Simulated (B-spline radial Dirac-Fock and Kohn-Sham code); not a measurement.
# Cross section and asymmetry of the 5f7/2 subshell of Bh⁷⁺

System: the Bh⁷⁺ ion, configuration 1s2 2s2 2p6 3s2 3p6 3d10 4s2 4p6 4d10 4f14 5s2 5p6 5d10 5f14 6s2 6p6 (predicted ground configuration). The computed 5f7/2 threshold is 129.7 eV; without correlation, outer thresholds are uncertain by 1 to 2 eV.

Calculated with a radial finite-basis atomic code, using a relativistic central-field model (Hartree-Slater potential of the initial state, Latter tail, multipole expansion of the photon field, Dirac-Fock thresholds). Interchannel coupling and autoionising resonances are not included, so magnitudes near threshold are approximate.

| kinetic energy (eV) | σ (Mb) | β |
| --- | --- | --- |
| 1.5 | 16.0 | 0.41 |
| 1.9 | 15.9 | 0.40 |
| 2.3 | 15.8 | 0.39 |
| 2.9 | 15.6 | 0.38 |
| 3.7 | 15.5 | 0.36 |
| 4.6 | 15.2 | 0.35 |
| 5.7 | 14.9 | 0.34 |
| 7.2 | 14.5 | 0.33 |
| 9.0 | 13.9 | 0.33 |
| 11.2 | 13.3 | 0.32 |
| 14.0 | 12.4 | 0.32 |
| 17.5 | 11.3 | 0.33 |
| 21.9 | 10.1 | 0.35 |
| 27.4 | 8.59 | 0.38 |
| 34.2 | 6.97 | 0.43 |
| 42.8 | 5.30 | 0.51 |
| 53.5 | 3.70 | 0.62 |
| 66.9 | 2.30 | 0.78 |
| 83.7 | 1.22 | 1.03 |
| 104.7 | 0.517 | 1.39 |
| 130.9 | 0.166 | 1.74 |
| 163.6 | 0.0719 | 0.10 |
| 204.6 | 0.119 | -0.97 |
| 255.8 | 0.213 | -0.53 |
| 319.9 | 0.295 | -0.13 |
| 400.0 | 0.335 | 0.17 |

The cross section has a minimum of 0.072 Mb near 164 eV kinetic energy, a Cooper minimum, where a dipole matrix element changes sign; it needs a radial node in the bound orbital. It is largest at the lowest energy, 16.0 Mb. β ranges from -0.97 (at 204.6 eV) to 1.74.
